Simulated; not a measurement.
The gradient vanishes at this geometry of GeCH2 (point group C2v).

```xyz
4

Ge     0.0000     0.0000    -0.0400
C      0.0000     0.0000     1.8072
H      1.2936     0.0000    -0.8836
H     -1.2936     0.0000    -0.8836
```
Charge 0, spin multiplicity 1.

Question: A frequency calculation with PBE/def2-TZVP, restricted as run follows. What does it show?

Answer: Minimum. Modes (cm⁻¹): 164, 328, 738, 761, 2050, 2085. Another start of this set ends 99.8 kcal/mol lower at this level ([CH2]=[Ge]; C2v).
